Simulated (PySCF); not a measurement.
Species: `CNC(=O)[C@H](C)OC(C)C`. The columns A, B, C and D hold Mulliken, IAO, Hirshfeld and ESP-fitted charges (e) of one PBE0/pcSseg-1 density (PySCF), in a shuffled order. Coordinates in Å (GFN2-xTB); the density's dipole moment is (-1.36, 1.19, -2.42) D.

| atom | x | y | z | A | B | C | D |
| --- | --- | --- | --- | --- | --- | --- | --- |
| C1 | 3.004 | 1.266 | -0.256 | -0.080 | -0.062 | -0.316 | -0.256 |
| N2 | 1.837 | 0.424 | -0.267 | -0.508 | -0.102 | -0.337 | -0.248 |
| C3 | 1.449 | -0.320 | 0.783 | +0.403 | +0.159 | +0.405 | +0.439 |
| O4 | 2.037 | -0.376 | 1.844 | -0.439 | -0.301 | -0.518 | -0.558 |
| C5 | 0.187 | -1.146 | 0.488 | -0.011 | +0.038 | +0.046 | +0.295 |
| C6 | 0.609 | -2.490 | -0.101 | -0.191 | -0.123 | -0.418 | -0.422 |
| O7 | -0.653 | -0.497 | -0.448 | -0.522 | -0.124 | -0.413 | -0.518 |
| C8 | -1.447 | 0.559 | 0.085 | -0.090 | +0.051 | +0.102 | +0.663 |
| C9 | -1.745 | 1.521 | -1.061 | -0.218 | -0.124 | -0.421 | -0.654 |
| C10 | -2.742 | 0.015 | 0.692 | -0.212 | -0.126 | -0.432 | -0.594 |
| H11 | 3.480 | 1.146 | 0.716 | +0.137 | +0.049 | +0.177 | +0.151 |
| H12 | 3.702 | 0.969 | -1.041 | +0.116 | +0.046 | +0.145 | +0.100 |
| H13 | 2.731 | 2.314 | -0.398 | +0.114 | +0.045 | +0.143 | +0.096 |
| H14 | 1.249 | 0.404 | -1.088 | +0.213 | +0.117 | +0.273 | +0.257 |
| H15 | -0.335 | -1.314 | 1.440 | +0.125 | +0.041 | +0.135 | +0.014 |
| H16 | 1.289 | -2.990 | 0.583 | +0.130 | +0.050 | +0.157 | +0.128 |
| H17 | -0.266 | -3.114 | -0.263 | +0.125 | +0.045 | +0.151 | +0.135 |
| H18 | 1.107 | -2.334 | -1.054 | +0.110 | +0.039 | +0.145 | +0.097 |
| H19 | -0.873 | 1.084 | 0.864 | +0.116 | +0.031 | +0.117 | -0.062 |
| H20 | -2.248 | 0.986 | -1.862 | +0.116 | +0.042 | +0.147 | +0.175 |
| H21 | -2.383 | 2.328 | -0.713 | +0.113 | +0.046 | +0.144 | +0.167 |
| H22 | -0.824 | 1.946 | -1.452 | +0.111 | +0.038 | +0.139 | +0.148 |
| H23 | -2.526 | -0.682 | 1.498 | +0.117 | +0.041 | +0.141 | +0.148 |
| H24 | -3.314 | -0.505 | -0.072 | +0.113 | +0.041 | +0.144 | +0.158 |
| H25 | -3.338 | 0.831 | 1.091 | +0.112 | +0.046 | +0.144 | +0.141 |

Question: Which column most likely holds the ESP-fitted charges?

Answer: D. Σ q r misses the density's dipole by 0.05 D (D), 0.26 D (C), 0.69 D (B), 1.18 D (A). Charges fitted to the outside potential are the only set here that is tied to the molecule's multipoles.

Question: And the Hirshfeld charges?

Answer: B. The mean sizes are 0.077 e (B), 0.182 e (A), 0.228 e (C), 0.265 e (D), and Hirshfeld charges are commonly the smallest of these schemes.

As computed, A = Mulliken, B = Hirshfeld, C = IAO, D = ESP-fitted. Hydrogens on carbon: Mulliken +0.11 to +0.14, Hirshfeld +0.03 to +0.05, IAO +0.12 to +0.18, ESP-fitted -0.06 to +0.17 e.

The Hirshfeld scheme divides the density at each point in proportion to the densities of the neutral, spherically averaged free atoms. The IAO scheme counts the electrons in orthogonalised intrinsic atomic orbitals, a minimal basis polarised so that it spans the occupied orbitals exactly.

Isolated species at its GFN2-xTB geometry (one conformer only).

Conformer computed: `[CH3:1][NH:2][C:3](=[O:4])[C@H:5]([CH3:6])[O:7][CH:8]([CH3:9])[CH3:10]`: C1–N2–C3–O4 -1°, N2–C3–C5–C6 89°, C3–C5–O7–C8 -79°, C5–O7–C8–C9 154°.

Run time: the PBE0/pcSseg-1 NMR shielding run behind this (25 atoms in its input) took 46 s of wall time on one thread (processor not recorded).
